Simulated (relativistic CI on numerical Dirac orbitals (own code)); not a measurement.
# Sensitivity of the levels of Rg⁶¹⁺ to α and to the nuclear radius

Calculated at this level of theory: Dirac-Coulomb-Breit CI, orbitals from a KLI potential per configuration, derivatives by finite differences, unscaled Slater integrals, QED left out (own radial code, finite nucleus).

CI space (outside the closed core [Ar] 3d10 4p6 4d10): 4s²4f⁴, 4s²4f³5s, 4s²4f³5p, 4s²4f²5s², 4s4f⁵, 4f⁴5s². Levels of other configurations are missing.

With x = (α/α₀)² − 1 an excitation energy changes as ω = ω₀ + qx; K = 2q/ω₀ is the relative enhancement. Terms are leading LS components, so labels can repeat. The field-shift factor is F = δν/δ⟨r²⟩ for the transition from the lowest level.

Lowest level 4s²4f⁴ ³H4.

```
     Level  ω₀ (cm⁻¹)  q (cm⁻¹)  F (GHz/fm²)
4s²4f⁴ ³F2      63099     -2331         3.16
4s²4f⁴ ³P0     202411      6814         15.4
4s²4f⁴ ⁵I5     293762    311200          108
4s²4f⁴ ⁵I4     328463    305000          109
4s²4f⁴ ⁵F1     345574    310900          111
4s²4f⁴ ³K6     349897    311100          113
4s²4f⁴ ³L7     356313    301900          111
4s²4f⁴ ³M8     360053    295500          110
4s²4f⁴ ³G3     361875    307300          112
4s²4f⁴ ⁵G2     367392    308300          112
4s²4f⁴ ⁵G3     376569    310500          113
4s²4f⁴ ³P2     392689    314000          116
4s²4f⁴ ³I5     414622    308500          116
```

At this charge energies of transitions that change n are usually good to better than 1 %, and those within a shell (Δn = 0) to a few per cent.

(1) Which transition from the lowest level has the largest |K|?

## Answers

(1) 4s²4f⁴ ⁵I5 at 293762 cm⁻¹, K = 2.12.
